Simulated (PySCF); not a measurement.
# `[H][In]([H])[CH2]C`, C2H7In: shieldings with and without spin–orbit coupling

Geometry (Å), atoms numbered from 1 in this order:
```xyz
10

In    0.819    1.492    0.579
H     2.561    1.511    0.603
H    -0.035    3.008    0.521
C    -0.267   -0.403    0.564
C    -0.461   -0.965   -0.842
H    -1.240   -0.240    1.054
H     0.294   -1.115    1.191
H    -0.998   -1.929   -0.826
H    -1.048   -0.288   -1.484
H     0.498   -1.148   -1.355
```

[PySCF 2.14.0: GIAO shieldings; PBE0/pcSseg-1 (x2c-TZVPall-2c with s functions decontracted on In), isolated molecule, finite nuclei, structure from PBE0-D3(BJ)/def2-SVP]

Equivalent atoms are averaged.

Isotropic shieldings, SFX2C-1e:
| atoms | σ (ppm) |
| --- | --- |
| In1 | 2346 |
| C4 | 172.3 |
| C5 | 173.8 |
| H2/H3 | 24.79 |
| H6/H7 | 30.07 |
| H8/H9/H10 | 29.98 |

Problem. Give the shieldings of the two-component calculation and the changes.

Solution. 
```tsv
atoms	place against the nearest atom past Zn	spin change	σ, full (ppm)
In1	itself	+824	3170
C4	bonded	-6.5	165.8
C5	2 bonds away	+0.1	173.9
H2/H3	bonded	-4.77	20.02
H6/H7	2 bonds away	-0.03	30.04
H8/H9/H10	3 bonds away	+0.06	30.04
```

Spin change: spin–orbit X2C less spin-free X2C; at a heavy nucleus it also holds the spin-dependent field terms, which shield all compounds of the element alike (a few ppm at F already). Among H and C the largest spin change is at C4 (bonded): deshielded by 6.5 ppm, so its chemical shift rises against a spin-free estimate.

Problem. How much does spin–orbit coupling lower the total energy, and what happens to the HOMO–LUMO gap?

Solution. With screened-nuclear spin–orbit coupling the energy falls by 19.7 eV, nearly all of it in the cores of the heavy atoms; the gap goes from 5.49 to 5.48 eV.

Time and hardware: of two timed runs behind this (inputs of 10 atoms), the shorter needed 17 s of wall time and the longer 52 s, on one thread of Arm Neoverse V2. The hosts were shared, so the times are rough.
